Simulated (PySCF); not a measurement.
Work out the structure from these simulated measurements.

Formula: C2H9FOSi3.

| Quantity | Value |
| --- | --- |
| Rotational structure | rotational constants A, B, C: 4.145, 0.478, 0.435 GHz [GFN2-xTB] |
| UV, strongest line | among the 8 lowest singlet transitions: S2 at 6.43 eV (193 nm, f = 0.438) [TDDFT PBE0/def2-SVPD] |
| UV, first state | lowest singlet excitation: 6.26 eV (198 nm, f = 0.000) [TDDFT PBE0/def2-SVPD] |
| NMR, other nuclei | isotropic shieldings of nuclei other than C and H, by class: 332 (1 O), 241 (1 F), 387 (1 Si), 392 (1 Si), 429 (1 Si) ppm [GIAO PBE0/pcSseg-1] |
| Dipole | 1.32 D [PBE0/def2-SVPD] |
| Polarisability | 108.7 au [PBE0/def2-SVPD] |
| Triplet | lowest triplet excitation (Tamm–Dancoff): 4.01 eV [TDA PBE0/def2-SVPD] |
| 13C NMR | chemical shifts (computed TMS as zero) by class: 185.6 (1 C), 130.6 (1 C) ppm [GIAO PBE0/pcSseg-1] |
| 1H NMR | chemical shifts (computed TMS as zero) by class: 5.83 (1 H), 5.59 (2 H), 5.17 (3 H), 4.18 (3 H) ppm [GIAO PBE0/pcSseg-1] |

The electronic properties come from PySCF, for the isolated species, density fitting. Levels stand in brackets. Geometry: GFN2-xTB, one conformer, isolated molecule. GFN2-xTB frequencies show an imaginary mode (35i cm⁻¹), so this geometry is no minimum at that level. NMR values are class means; diastereotopic atoms form classes of their own.

Question: Give a SMILES that accounts for the data.

Answer: Numbering: `[F:1]/[C:2]([SiH3:3])=[CH:4]\[SiH2:5][O:6][SiH3:7]`. Its formula, C2H9FOSi3, gives 1 degree of unsaturation: 0 rings and 1 π bond in the structure found. 2 carbons fall into 2 classes; from least to most shielded: vinylic C–F carbon [C2] (185.6 ppm), alkene CH carbon [C4] (130.6 ppm). Hydrogen classes from least to most shielded: 1 H on an alkene CH carbon, C4 (5.83 ppm), 2 H on an oxygen-bound silicon, Si5 (5.59 ppm), 3 H on an oxygen-bound silicon, Si7 (5.17 ppm), 3 H on an SiH3 silicon, Si3 (4.18 ppm). The other shieldings belong to: 332 ppm, siloxane oxygen [O6]; 241 ppm, vinyl fluorine [F1]; 387 ppm, oxygen-bound silicon [Si5]; 392 ppm, oxygen-bound silicon [Si7]; 429 ppm, SiH3 silicon [Si3]. S1 is mainly HOMO−1→LUMO (weight 0.89); the largest Löwdin shares of the orbital it empties are 0.26 on the siloxane oxygen, 0.14 on the alkene CH carbon, 0.12 on an oxygen-bound silicon and 0.09 on an oxygen-bound silicon, of the orbital it fills 0.30 on the vinylic C–F carbon, 0.30 on the alkene CH carbon, 0.10 on an oxygen-bound silicon and 0.10 on the SiH3 silicon. The optimised geometry has point group Cs and is an asymmetric top. Structure: `F/C([SiH3])=C\[SiH2]O[SiH3]`. Computed isomers that give other values at the same levels: `C=C[SiH2]O[SiH2][SiH2]F` (13C chemical shifts (computed TMS as zero) by class: 143.0 (1 C), 141.2 (1 C) ppm). The assignments are read from this structure; whether some other isomer fits the data as well wasn't checked.

Conformer computed: `[F:1]/[C:2]([SiH3:3])=[CH:4]\[SiH2:5][O:6][SiH3:7]`: C2–C4–Si5–O6 180°, C4–Si5–O6–Si7 180°.

Wall time of the runs with 16 atoms in the input: PBE0/pcSseg-1 NMR shielding (2 runs), 30 to 54 s each; TDDFT PBE0/def2-SVPD, 53 s. They ran on one thread of Arm Neoverse N1 or Arm Neoverse V2. The times give a sense of scale, and aren't a controlled comparison. The hosts were shared with other jobs, which can slow a run.
